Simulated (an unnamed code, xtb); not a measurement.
Stretching the O5–H6 bond in FGaH4O (SMILES O.[F][GaH2]) (multiplicity 1 held, fragments rigid). Energies count from the point at 0.974 Å.
Geometry at that point (charge 0, multiplicity 1):
```
atom    x (Å)    y (Å)    z (Å)
----  -------  -------  -------
Ga     0.3546  -0.4193  -0.0457
H      0.6278  -1.1926   1.2783
H      1.2666  -0.1870  -1.2956
F     -1.4140  -0.2832  -0.4327
O      0.0384   1.6280   0.6115
H     -0.9085   1.5997   0.3859
H      0.4416   2.3020   0.0500
```

| level | energy at R = 3.116 Å (kcal/mol) | cost |
|---|---|---|
| GFN2-xTB | 118.00 | - |
| R-HF/cc-pVDZ | 213.13 | - |
| U-HF/cc-pVDZ | 95.13 | - |
| R-MP2/cc-pVDZ | 156.44 | - |
| U-MP2/cc-pVDZ | 128.81 | - |
| R-SCS-MP2/cc-pVDZ | 151.69 | - |
| R-CCSD/cc-pVDZ | 140.75 | - |
| U-CCSD/cc-pVDZ | 124.53 | - |
| R-CCSD(T)/cc-pVDZ | 61.23 | - |
| U-CCSD(T)/cc-pVDZ | 125.28 | - |
| CASSCF(4,3)/cc-pVDZ | 110.39 | - |
| FIC-NEVPT4(SD) on CASSCF(4,3)/cc-pVDZ | 125.05 | ×1 |
| FIC-MRCISD on CASSCF(4,3)/cc-pVDZ | 122.82 | - |
| FIC-MRCISD+Q on CASSCF(4,3)/cc-pVDZ | 124.55 | ×1 |

The rows run from 61.23 (R-CCSD(T)/cc-pVDZ) to 213.13 kcal/mol (R-HF/cc-pVDZ). Restricted coupled cluster fails at this stretch, where one closed-shell determinant no longer describes the broken bond: R-CCSD ends too high (140.75) and R-CCSD(T) collapses far too low (61.23), so neither is the bond's true energy; unrestricted coupled cluster and the correlated multireference levels lie between 122.82 and 125.28 kcal/mol. In cc-pVDZ the value moves U-HF 95.13, U-MP2 128.81, U-CCSD 124.53, U-CCSD(T) 125.28, a shift of 30.15 from U-HF to U-CCSD(T).

Restricted levels (R-, RO-) in cc, def2 and unpolarised 6-31G sets keep to the state of the molecule at rest. Unrestricted levels (U-) break spin symmetry where that is lower. Active spaces are followed from a long bond inwards. Curves can end on different states.

Cores are frozen in the correlated methods. Filled d and f shells under p-block atoms count as core.

Doubts at one or more of the structures used: a restricted determinant that unrestricted orbitals would lower (R-HF/cc-pVDZ, R-MP2/cc-pVDZ, R-SCS-MP2/cc-pVDZ, R-CCSD/cc-pVDZ, R-CCSD(T)/cc-pVDZ); a spin-contaminated determinant (U-HF/cc-pVDZ, U-MP2/cc-pVDZ, U-CCSD/cc-pVDZ, U-CCSD(T)/cc-pVDZ); other coupled-cluster roots lie near (R-CCSD/cc-pVDZ, R-CCSD(T)/cc-pVDZ); T1 above 0.05 (R-CCSD/cc-pVDZ, R-CCSD(T)/cc-pVDZ); active orbitals that take no part (CASSCF(4,3)/cc-pVDZ, FIC-NEVPT4(SD) on CASSCF(4,3)/cc-pVDZ, FIC-MRCISD on CASSCF(4,3)/cc-pVDZ, FIC-MRCISD+Q on CASSCF(4,3)/cc-pVDZ).

Run with the unnamed code (Gaussian basis) for Hartree–Fock, density functionals and correlated methods; xtb for the GFN methods. Each number belongs to the level named beside it. The GFN methods have no spin term and hold the electronic entropy of 300 K.

Costs are rough ratios of core time to FIC-NEVPT4(SD) on CASSCF(4,3)/cc-pVDZ (about 9 s over the structures, on one shared machine); a dash marks a level with no comparable run of its own.

The unnamed code is a first-principles code.
